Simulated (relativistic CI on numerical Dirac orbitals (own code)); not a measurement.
# Electric-dipole transitions in Es⁶¹⁺

These numbers are calculated, not measured: Dirac-Coulomb-Breit CI, orbitals from a KLI potential per configuration, a model potential for QED, unscaled Slater integrals (own radial code, finite nucleus).

Configurations in the expansion (outside the closed core [Ar] 3d10): 4s2 4p6 4d2, 4s2 4p6 4d 4f, 4s2 4p5 4d3, 4s2 4p5 4d2 4f, 4s 4p6 4d3, 4s 4p6 4d2 4f, 4s2 4p6 4f 5s, 4s2 4p6 4d 5s, 4s2 4p6 4d 5p, 4s2 4p6 4f2, 4s2 4p5 4f3, 4s 4p6 4f3, 4s2 4p6 4f 5p, 4s2 4p5 4f2 5p, 4s 4p6 4f2 5p. Double excitations out of closed p, d and f shells are left out; levels of such configurations are missing from the list, as are those of other unlisted configurations, and high levels can miss mixing partners.

```csv
λ vac (Å),Lower,Upper,A (s⁻¹),E lower (eV),E upper (eV)
17.231,4s2 4p6 4d2 3F_2 [1],4s2 4p5 4d3 3F°_2 [152],1.17e+13,0.000,719.522
29.097,4s2 4p6 4d2 3F_2 [1],4s2 4p6 4d 4f 3G°_3 [45],6.45e+12,0.000,426.106
29.603,4s2 4p6 4d2 3F_3 [3],4s2 4p6 4d 4f 3F°_3 [83],2.77e+12,84.888,503.709
29.659,4s2 4p6 4d2 3F_3 [3],4s2 4p6 4d 4f 3G°_4 [82],2.91e+12,84.888,502.919
29.684,4s2 4p6 4d2 3P_0 [2],4s2 4p5 4d3 3P°_1 [48],2.78e+12,14.209,431.888
29.744,4s2 4p6 4d2 3P_0 [2],4s2 4p5 4d3 3P°_1 [47],1.76e+12,14.209,431.041
29.793,4s2 4p6 4d2 3P_2 [4],4s2 4p6 4d 4f 3D°_2 [84],3.35e+12,90.943,507.089
29.810,4s2 4p6 4d2 3P_1 [5],4s2 4p6 4d 4f 3P°_1 [86],3.68e+12,93.372,509.283
29.902,4s2 4p6 4d2 1G_4 [6],4s2 4p6 4d 4f 1H°_5 [85],7.12e+11,93.505,508.141
29.968,4s2 4p6 4d2 3P_1 [5],4s2 4p6 4d 4f 3D°_2 [84],1.36e+12,93.372,507.089
30.037,4s2 4p6 4d2 3P_2 [4],4s2 4p6 4d 4f 3F°_3 [83],2.47e+12,90.943,503.709
30.283,4s2 4p6 4d2 1G_4 [6],4s2 4p6 4d 4f 3G°_4 [82],2.37e+12,93.505,502.919
30.305,4s2 4p6 4d2 1G_4 [6],4s2 4p6 4d 4f 3G°_5 [81],3.14e+12,93.505,502.622
30.524,4s2 4p6 4d2 3F_2 [1],4s2 4p6 4d 4f 3F°_2 [37],3.58e+12,0.000,406.184
30.599,4s2 4p5 4d3 3F°_3 [13],4s2 4p5 4d2 4f 3F_4 [124],1.31e+12,263.776,668.960
30.681,4s2 4p5 4d3 5D°_1 [11],4s2 4p5 4d2 4f 5F_2 [121],2.29e+12,260.696,664.805
30.732,4s2 4p5 4d3 3F°_3 [13],4s2 4p5 4d2 4f 3F_3 [123],1.93e+12,263.776,667.215
30.796,4s2 4p5 4d3 3D°_2 [10],4s2 4p5 4d2 4f 3F_3 [117],2.12e+12,256.324,658.919
30.825,4s2 4p5 4d3 3F°_3 [13],4s2 4p5 4d2 4f 3G_4 [122],1.45e+12,263.776,665.996
30.895,4s2 4p5 4d3 3G°_5 [19],4s2 4p5 4d2 4f 3I_6 [196],1.95e+12,344.307,745.617
31.399,4s2 4p6 4d2 1D_2 [8],4s2 4p5 4d3 1P°_1 [101],1.97e+12,179.728,574.596
31.995,4s2 4p6 4d2 3F_4 [7],4s2 4p5 4d3 3D°_3 [99],2.81e+12,174.661,562.171
32.082,4s2 4p6 4d2 3F_3 [3],4s2 4p5 4d3 3D°_2 [75],2.00e+12,84.888,471.346
32.144,4s2 4p6 4d2 1G_4 [6],4s2 4p5 4d3 1F°_3 [77],3.10e+12,93.505,479.222
32.407,4s2 4p6 4d2 1D_2 [8],4s2 4p5 4d3 3D°_1 [100],1.96e+12,179.728,562.313
32.419,4s2 4p6 4d2 1D_2 [8],4s2 4p5 4d3 3D°_3 [99],1.13e+12,179.728,562.171
32.429,4s2 4p6 4d2 3F_4 [7],4s2 4p5 4d3 3F°_4 [98],3.70e+12,174.661,556.989
32.435,4s2 4p6 4d2 3P_2 [4],4s2 4p5 4d3 3S°_1 [76],2.28e+12,90.943,473.194
32.486,4s2 4p6 4d2 3F_3 [3],4s2 4p5 4d3 3F°_4 [74],5.53e+11,84.888,466.540
32.593,4s2 4p6 4d2 3P_2 [4],4s2 4p5 4d3 3D°_2 [75],1.05e+12,90.943,471.346
32.619,4s2 4p6 4d2 1S_0 [9],4s2 4p5 4d3 1P°_1 [101],2.45e+12,194.501,574.596
32.694,4s2 4p6 4d2 3F_3 [3],4s2 4p5 4d3 3D°_2 [73],8.11e+11,84.888,464.109
32.720,4s2 4p6 4d2 3F_2 [1],4s2 4p5 4d3 3D°_1 [35],2.61e+12,0.000,378.929
32.905,4s2 4p6 4d2 3F_3 [3],4s2 4p5 4d3 1F°_3 [71],5.35e+11,84.888,461.680
33.230,4s2 4p6 4d2 3F_3 [3],4s2 4p5 4d3 3F°_3 [68],1.03e+12,84.888,458.002
33.237,4s2 4p6 4d2 1G_4 [6],4s2 4p5 4d3 3F°_4 [74],1.74e+12,93.505,466.540
33.244,4s2 4p6 4d2 1D_2 [8],4s2 4p5 4d3 3P°_2 [97],2.67e+12,179.728,552.679
33.246,4s2 4p6 4d2 1D_2 [8],4s2 4p5 4d3 3D°_3 [96],1.37e+12,179.728,552.661
33.443,4s2 4p6 4d2 3P_1 [5],4s2 4p5 4d3 3D°_2 [73],1.39e+12,93.372,464.109
33.795,4s2 4p6 4d2 3F_2 [1],4s2 4p5 4d3 3F°_2 [32],5.48e+11,0.000,366.876
34.202,4s2 4p6 4d2 3F_4 [7],4s2 4p6 4d 4f 3G°_5 [95],2.15e+12,174.661,537.162
34.251,4s2 4p6 4d2 3P_2 [4],4s2 4p6 4d 4f 3F°_3 [64],5.27e+11,90.943,452.933
34.258,4s2 4p6 4d2 1G_4 [6],4s2 4p5 4d3 1H°_5 [66],4.77e+11,93.505,455.415
34.458,4s2 4p6 4d2 3F_2 [1],4s2 4p5 4d3 3G°_3 [29],5.01e+11,0.000,359.817
34.558,4s2 4p6 4d2 3F_3 [3],4s2 4p5 4d3 3G°_4 [61],6.22e+11,84.888,443.658
```

Terms are leading LS components. Brackets give the number of a level in order of energy, since labels repeat. The list gives strong lines, with weight on those to low levels, without lines whose two gauges differ by over a factor of 2.5, among the lowest 200 of 1718 levels, so that lines to higher ones, which can be the strongest, are missing. Levels whose partners in the same complex of configurations lie outside the list can be far off, and so can their lines. Rates are taken at the computed energies, electric ones in the length gauge.

At this charge energies of transitions that change n are usually good to better than 1 %, and those within a shell (Δn = 0) to a few per cent.

LS names give the leading component of a level, which can be under half, so a name can repeat, a term be missing and a line seem to break the LS rules.

Time and hardware: the calculation behind this needed 1.1 s of wall time on one thread of Arm Neoverse V2. The host was shared with other jobs, which can slow a run.
